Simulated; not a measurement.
Start from `O[SiH2][SiH2]P` and change one atom or group to get `C=N[SiH2][SiH2]O`.

PBE0-D4/def2-TZVP geometries, multiplicity 1. Each molecule was computed in one conformer, which needn't be the lowest.

| property | `O[SiH2][SiH2]P` |
| --- | --- |
| HOMO energy (PBE0/def2-TZVPP) / eV | -7.22 |
| HOMO–LUMO gap (PBE/def2-TZVPP) / eV | 4.79 |
| LUMO energy (PBE0/def2-TZVPP) / eV | -0.56 |
| HOMO–LUMO gap (ωB97M-V/def2-TZVPP) / eV | 10.34 |
| size of the dipole moment (ωB97M-V/def2-TZVPP) / D | 1.85 |
| HOMO energy (PBE/def2-TZVPP) / eV | -6.17 |

(1) What does the change do to each property? (Estimate.)

## Answers

(1) The program gave:
```tsv
property	`C=N[SiH2][SiH2]O`	shift
HOMO energy (PBE0/def2-TZVPP) / eV	-7.51	-0.29
HOMO–LUMO gap (PBE/def2-TZVPP) / eV	3.75	-1.04
LUMO energy (PBE0/def2-TZVPP) / eV	-1.29	-0.73
HOMO–LUMO gap (ωB97M-V/def2-TZVPP) / eV	10.68	0.34
size of the dipole moment (ωB97M-V/def2-TZVPP) / D	2.65	0.80
HOMO energy (PBE/def2-TZVPP) / eV	-6.12	0.05
```

With PBE0 the HOMO falls by 0.29 eV and the LUMO falls by 0.73 eV, so the gap narrows by about 0.44 eV. PBE moves the HOMO by 0.05 eV and ωB97M-V by -0.61 eV. Dipoles are sizes alone; their direction can turn.

Positive LUMOs are unbound, so they and the gaps depend on the basis.

Wall times of runs on species here (11 to 12 atoms): PBE0-D4/def2-TZVPP single point (2 runs), 1.1 to 3.6 s each; wB97M-V/def2-TZVPP single point (2 runs), 3.7 to 13 s each; PBE0-D4/def2-TZVP relaxation (2 runs), 14 to 84 s each; PBE0-D4/def2-TZVP vibrational analysis, 3 min. They ran on 4 threads of AMD EPYC 9R45 or Arm Neoverse V1. The hosts were shared, so the times are rough. The program was a development build.
